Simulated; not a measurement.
Gas-phase electronic energies from the program, PBE0-D4/def2-TZVP geometries. CCSD(T)/CBS adds triple-zeta CCSD(T) − MP2 to the extrapolated MP2 energy (def2 sets, frozen cores). This one scheme is used for every species. Functionals use def2-TZVPP. For Br outer-core shells are correlated without core-valence functions, which leaves a few kJ/mol of doubt a bond. Scalar relativity is left out up to krypton. One conformer a species, not always the lowest.

Consider the ligand exchange at the Si–C bond: `B[SiH2]CBr` + `C=N` → `B[SiH2]N=C` + `CBr`.

```tsv
level	ΔE (eV)
PBE0	-0.42
CCSD/def2-TZVPP	-0.41
HF/def2-QZVPP	-0.57
HF/CBS(def2)	-0.57
```

Q: What does CCSD(T)/CBS give? (Estimate.)

A: Computed: -0.40 eV. The listed levels differ from it by -0.02, -0.01, -0.17, -0.17 eV.

Largest T1 diagnostic among the species: 0.013.

In def2-TZVPP, CCSD(T) changes the Hartree–Fock value by +0.16 eV (the triples alone add +0.01 eV) and MP2 changes it by +0.12 eV.

CCSD(T)/CBS has its own doubt, a few kJ/mol and more with outer-core shells, so smaller differences from it don't rank the levels.

Wall-clock times of runs on species here (5 to 10 atoms): PBE0-D4/def2-TZVPP single point (4 runs), 0.8 to 3.2 s each; CCSD(T)/def2-TZVPP single point (4 runs), 2.5 s to 2.3 min each. They ran on 2 to 4 threads of AMD EPYC 7B13 or Arm Neoverse V2 (where recorded). Some hosts were shared, and the program was a development build.
